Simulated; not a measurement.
Geometry optimisation of C$_{2}$H$_{8}$GeSi, SMILES `[CH2]1[SiH2][CH2][GeH2]1`.

```yaml
crystal:
  periodic: [false, false, false]
  atoms:
    - {symbol: C, position_ang: [-0.551877, 0.302672, -1.244419]}
    - {symbol: Si, position_ang: [1.182892, 0.465789, -0.445185]}
    - {symbol: C, position_ang: [0.625602, -0.289746, 1.226243]}
    - {symbol: Ge, position_ang: [-1.217355, -0.493807, 0.468637]}
    - {symbol: H, position_ang: [-0.619794, -0.380635, -2.113818]}
    - {symbol: H, position_ang: [-1.043918, 1.257989, -1.514481]}
    - {symbol: H, position_ang: [1.664324, 1.891242, -0.332617]}
    - {symbol: H, position_ang: [2.249701, -0.338561, -1.145610]}
    - {symbol: H, position_ang: [0.679793, 0.389919, 2.099541]}
    - {symbol: H, position_ang: [1.105469, -1.249295, 1.502695]}
    - {symbol: H, position_ang: [-1.696753, -1.966721, 0.344703]}
    - {symbol: H, position_ang: [-2.301082, 0.356054, 1.188213]}
basis:
  gaussian: {orbitals: def2-TZVP}
hamiltonian: {xc: pbe0, dispersion: d4}
relax: {f_tol: 0.005, max_steps: 150}
```

```sh
$ dft run in.yaml --threads 4 --pin off --events-out ev --progress --plain --max-ram 10444MiB
```

Shortened log:

```
Functional definition: PBE0
mean field -66588.02287550 eV, -2447.0647056917 hartree, gradient 4.6e-6 eV, S^2 0.000000; 0 other end points of the search recorded, 0 dependent functions left out
relax step   1: F+E_penalty+E_count = -66588.26000807 eV  Δ(F+E_penalty+E_count) = +0.000e0 eV  max|allowed force component| = 4.882e-1 eV/Å  Δτ_max = 0.0000 Å  (28 SCF iters, accepted)
mean field -66588.06412460 eV, -2447.0662215681 hartree, gradient 9.5e-6 eV, S^2 0.000000; 0 other end points of the search recorded, 0 dependent functions left out
relax step   2: F+E_penalty+E_count = -66588.30231997 eV  Δ(F+E_penalty+E_count) = -4.231e-2 eV  max|allowed force component| = 1.426e-1 eV/Å  Δτ_max = 0.0299 Å  (31 SCF iters, accepted)
mean field -66588.06746204 eV, -2447.0663442168 hartree, gradient 9.2e-6 eV, S^2 0.000000; 0 other end points of the search recorded, 0 dependent functions left out
relax step   3: F+E_penalty+E_count = -66588.30616214 eV  Δ(F+E_penalty+E_count) = -3.842e-3 eV  max|allowed force component| = 6.157e-2 eV/Å  Δτ_max = 0.0155 Å  (31 SCF iters, accepted)
mean field -66588.06788372 eV, -2447.0663597131 hartree, gradient 9.1e-6 eV, S^2 0.000000; 0 other end points of the search recorded, 0 dependent functions left out
relax step   4: F+E_penalty+E_count = -66588.30656640 eV  Δ(F+E_penalty+E_count) = -4.043e-4 eV  max|allowed force component| = 2.629e-2 eV/Å  Δτ_max = 0.0057 Å  (32 SCF iters, accepted)
mean field -66588.06798811 eV, -2447.0663635495 hartree, gradient 2.1e-5 eV, S^2 0.000000; 0 other end points of the search recorded, 0 dependent functions left out
relax step   5: F+E_penalty+E_count = -66588.30664672 eV  Δ(F+E_penalty+E_count) = -8.033e-5 eV  max|allowed force component| = 2.510e-3 eV/Å  Δτ_max = 0.0018 Å  (23 SCF iters, accepted)
mean field -66588.06798811 eV, -2447.0663635495 hartree, gradient 2.1e-5 eV, S^2 0.000000; 1 other end points of the search recorded, 0 dependent functions left out
Total energy: -66588.30668111 eV, -2447.0751353553 hartree
Atom 0 at    -0.545076     0.302655    -1.236332 Å, force    -0.001762    -0.001743     0.001504 eV/Å
Atom 1 at     1.162572     0.457672    -0.437378 Å, force     0.000320     0.001690     0.000191 eV/Å
Atom 2 at     0.624274    -0.286172     1.216510 Å, force    -0.002510    -0.001412    -0.000151 eV/Å
Atom 3 at    -1.202676    -0.487553     0.463306 Å, force     0.001988     0.001140    -0.000802 eV/Å
Atom 4 at    -0.605617    -0.372505    -2.090194 Å, force    -0.000108     0.000275    -0.000325 eV/Å
Atom 5 at    -1.027434     1.243540    -1.502098 Å, force     0.000194     0.000153    -0.000861 eV/Å
Atom 6 at     1.637721     1.865574    -0.326070 Å, force     0.000931     0.000091    -0.000179 eV/Å
Atom 7 at     2.215001    -0.337967    -1.129967 Å, force     0.000337     0.000015    -0.000356 eV/Å
Atom 8 at     0.677611     0.384810     2.074122 Å, force     0.000514    -0.000095     0.000200 eV/Å
Atom 9 at     1.098363    -1.230775     1.484010 Å, force     0.000504     0.000124     0.000585 eV/Å
Atom 10 at    -1.679765    -1.946551     0.340583 Å, force     0.000126    -0.001212    -0.000372 eV/Å
Atom 11 at    -2.277972     0.352171     1.177410 Å, force    -0.000533     0.000973     0.000566 eV/Å
Dipole moment:    -0.062049    -0.025127     0.023560 e Å
```

Hardware: 4 threads of an Intel Xeon Platinum 8259CL on a shared host. Wall time 23 s, peak host memory 0.61 GiB.
